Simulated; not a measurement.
A set of 12 reactions (ligand exchange), with CCSD(T)/CBS values in kJ/mol:

```
                                                                        reaction      ΔE
                                              `COB(O)Cl` + NH₃ → `COB(N)O` + HCl    -5.5
                     `OC[SiH2][SbH2]` + `O[SiH3]` → `OC[SiH2]O[SiH3]` + `[SbH3]`   -73.1
    `[SiH3][Sn]([Cl])([Cl])[Cl]` + `NC=O` → `O=CN[SiH3]` + `[Cl][SnH]([Cl])[Cl]`    -5.5
          `[OH][GeH2][CH2]Cl` + `N[SiH](O)O` → `[OH][GeH2][NH][SiH](O)O` + `CCl`   -52.9
                                  `FB(Cl)C[SiH3]` + HCl → `FB(Cl)Cl` + `C[SiH3]`   -51.8
                                         `CN[SiH2]N` + PH₃ → `N[SiH2]P` + CH₃NH₂    46.5
         `[SiH3]S[CH2][GeH3]` + `CC[SiH2]O` → `CC[SiH2]O[SiH3]` + `S[CH2][GeH3]`   -50.0
                     `O[SiH2][SiH]([SiH3])Cl` + H–F → `O[SiH2][SiH](F)Cl` + SiH₄  -125.9
                    `O=C[SiH2][CH2][InH2]` + HCl → `O=C[SiH2]Cl` + `[CH3][InH2]`   -73.9
`[OH][GeH]([F])[SiH2]Cl` + `CN[SiH2]F` → `CN([SiH2]F)[SiH2]Cl` + `[OH][GeH2][F]`   -60.4
                               `[AlH2][BH]CCl` + CH₃NH₂ → `CN[BH][AlH2]` + `CCl`  -145.5
 `[SiH3]O[SiH](Br)O[SiH3]` + `C=C(N)Br` → `C=C(Br)N[SiH3]` + `O[SiH](Br)O[SiH3]`    54.4
```

Computed with an electronic-structure code on PBE0-D4/def2-TZVP structures; ΔE is electronic, products minus reactants. CCSD(T)/CBS adds triple-zeta CCSD(T) − MP2 to the extrapolated MP2 energy (def2 sets, frozen cores). This one scheme is used for every species. Functionals use def2-TZVPP. B3LYP here is the variant with VWN-RPA as its local correlation; programs differ in this. def2 core potentials past Kr. For Br, Ge, In, Sb, Sn outer-core shells are correlated without core-valence functions, which leaves a few kJ/mol of doubt a bond. Scalar relativity is left out up to krypton. Each species was taken in one conformer, which may not be the lowest. Close contacts that the SMILES don't draw, and that count in the energies: Cl···B 2.18 Å in `[AlH2][BH]CCl`.

**Question.** Give the mean, mean absolute and largest difference (level minus CCSD(T)/CBS, kJ/mol) for: PBE0-D4, B3LYP-D4, ωB97X-V, ωB97M-V, B2PLYP, PBE, PBE0, B3LYP, HF/def2-TZVPP, MP2/def2-TZVPP, CCSD/def2-TZVPP, HF/def2-QZVPP, SCS-MP2/def2-QZVPP, MP2/CBS(def2). (Estimate.)

**Answer.** The program gave:
```
             level   mean  mean absolute  largest
           PBE0-D4    4.0            6.9     14.2
          B3LYP-D4   -1.5            4.6      8.0
           ωB97X-V   -2.0            2.8     -8.0
           ωB97M-V   -2.2            2.7     -9.9
            B2PLYP   -3.4            4.8    -14.2
               PBE    5.7           11.3     24.8
              PBE0    3.2            7.5     16.5
             B3LYP   -2.8            6.9    -15.7
     HF/def2-TZVPP  -11.4           15.7    -35.7
    MP2/def2-TZVPP   -2.0            3.5    -10.2
   CCSD/def2-TZVPP   -3.3            4.3    -12.7
     HF/def2-QZVPP  -12.0           16.7    -37.9
SCS-MP2/def2-QZVPP   -3.8            5.3    -13.2
     MP2/CBS(def2)   -0.1            2.9     -7.2
```

The largest T1 diagnostic in the set is 0.016, for `NC=O` (customary mark 0.02).

CCSD(T)/CBS is a level of theory with its own doubt, and the functionals carry their triple-zeta basis error, so these figures describe this set and don't rank the functionals.

Wall times of runs on species here (2 to 15 atoms): PBE0-D4/def2-TZVPP single point (44 runs), 0.15 to 12 s each on 2 to 4 threads, plus one NVIDIA H100 GPU for 5 of the runs; B97M-V/def2-TZVPP single point (31 runs), 0.45 to 75 s each on 2 to 4 threads; wB97M-V/def2-TZVPP single point (44 runs), 0.55 to 19 s each on 2 to 4 threads, plus one NVIDIA H100 GPU for 5 of the runs; CCSD(T)/def2-QZVPP single point (11 runs), 0.75 to 33 s each on 2 to 4 threads, plus one NVIDIA H100 GPU for 3 of the runs; PBE0-D4/def2-TZVP relaxation (44 runs), 0.65 s to 4.5 min each on 2 to 4 threads, plus one NVIDIA H100 GPU for 6 of the runs; PBE0-D4/def2-TZVP vibrational analysis (31 runs), 1.2 s to 3.5 min each on 2 to 4 threads. They ran on various AMD EPYC, Arm Neoverse and Intel Xeon processors (where recorded). Some hosts and some GPUs were shared, and the program was a development build.
